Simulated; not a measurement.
CH$_{4}$FNSi, SMILES `FC1N[SiH2]1`. Charge 0, multiplicity 1.

```xyz
8

F    -0.667    1.348    1.403
C    -0.398    0.790    0.170
N     0.926    0.294    0.014
Si   -0.151   -1.023   -0.100
H    -0.795    1.460   -0.594
H     1.666    0.779   -0.465
H    -0.463   -1.629   -1.418
H    -0.118   -2.018    0.992
```

Question: List the harmonic frequencies (cm⁻¹, unscaled) at PBE0-D4/def2-TZVP. (Best estimate.)

Answer: The calculation gave: 261, 334, 486, 567, 646, 658, 741, 809, 956, 1020, 1036, 1169, 1218, 1361, 2234, 2266, 3105, 3636.

Question: Is this a minimum?

Answer: Yes, all 18 modes are real.

Question: Give the ideal-gas thermochemistry at 298.15 K and 1 bar (rigid rotor, harmonic oscillator; point group C1, symmetry number 1).

Answer: Zero-point energy 134.6 kJ/mol; H(298) − E = 149.4 kJ/mol; entropy 290.2 J/(mol·K), of which translation 163.1, rotation 103.4, vibration 23.8; G(298) − E = 62.9 kJ/mol.

Question: And at 400, 500, 600, 800 and 1000 K?

Answer: 
```csv
T (K),H − E (kJ/mol),S (J/mol/K),G − E (kJ/mol)
400,158.3,315.7,32.0
500,168.6,338.7,-0.7
600,180.2,359.7,-35.7
800,206.0,396.7,-111.4
1000,234.3,428.3,-194.0
```

Question: Rotational constants (cm⁻¹)?

Answer: 0.4674, 0.1484, 0.128.

Wall times of runs on this molecule (8 atoms): PBE0-D4/def2-TZVP relaxation, 71 s; PBE0-D4/def2-TZVP vibrational analysis, 98 s. They ran on 2 threads of Arm Neoverse V1. The hosts were shared with other jobs. The program was a development build.
